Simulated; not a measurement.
A nudged elastic band was laid between two geometries of CH₄F₂GeO₂ (10 atoms, charge 0, multiplicity 1).

These are results of RKS B3LYP-D4/def2-SVP, not measurements.

```
movable images  : 5
climbing image  : yes
spring          : 5.0 eV/Å²
optimiser       : quadratic models (default)
start path      : through a guess of the saddle point
force threshold : 0.05 eV/Å
iteration limit : 60
end points      : relaxed
```

Initial state:

```xyz
10
Properties=species:S:1:pos:R:3
O -0.221 -0.074 1.738
C -1.006 0.107 0.618
F -1.312 -1.146 0.096
O -0.327 0.842 -0.294
Ge 1.165 0.204 -1.077
F 0.656 -0.411 -2.624
H -0.692 -0.647 2.360
H -1.974 0.597 0.837
H 1.774 -0.963 -0.299
H 2.021 1.441 -1.351
```

Final state:

```xyz
10
Properties=species:S:1:pos:R:3
O -1.006 0.915 1.157
C -0.340 -0.197 0.723
F -0.167 -1.079 1.754
O 0.913 0.234 0.286
Ge 1.293 0.252 -1.986
F -0.498 0.159 -2.140
H -1.918 0.685 1.384
H -0.823 -0.726 -0.112
H 1.486 -1.343 -1.830
H 1.141 1.048 0.766
```

Question: What changes between the two ends?

Answer: Bonds broken: Ge5–H10. Bonds formed: O4–H10.

Question: Give the energies along the band, and the barrier.

Answer: It converged. The highest image is number 3 of 0 to 6, 252.8 kJ/mol above the first end and 169.8 kJ/mol above the last; the last end lies 83.0 kJ/mol above the first. Neighbouring images differ by up to 2.5 eV, so the band resolves the path poorly. A vibrational analysis at the climbing image gives one clearly imaginary mode, 1404i cm⁻¹: a first-order saddle point. The orbitals stay closed-shell, which can raise the energy where a bond breaks towards radicals; this wasn't checked here.

```tsv
image	path coordinate (Å)	energy (kJ/mol)	Ge5–H10 (Å)	O4–H10 (Å)
0	0.00	0.0	1.53	2.64
1	1.61	6.1	1.53	2.60
2	3.22	13.9	1.53	2.59
3	4.83	252.8	1.64	1.40
4	6.74	130.2	2.30	0.98
5	8.65	88.4	2.99	0.97
6	10.57	83.0	2.87	0.97
```

Question: What is the geometry of the highest image?

Answer: 
```xyz
10
Properties=species:S:1:pos:R:3
O -0.868 0.572 1.884
C -0.575 -0.092 0.724
F -0.678 -1.455 0.909
O 0.735 0.187 0.403
Ge 1.367 0.198 -1.528
F -0.130 -0.263 -2.331
H -1.799 0.418 2.098
H -1.274 0.149 -0.103
H 2.246 -1.080 -1.690
H 1.061 1.315 -0.364
```

The band took 40 iterations and about 9 core-minutes.

The run took 4.5 min on 2 threads of AMD EPYC 9R45 96-Core Processor (Zen 5), with other jobs on the host, peak memory 0.37 GiB.
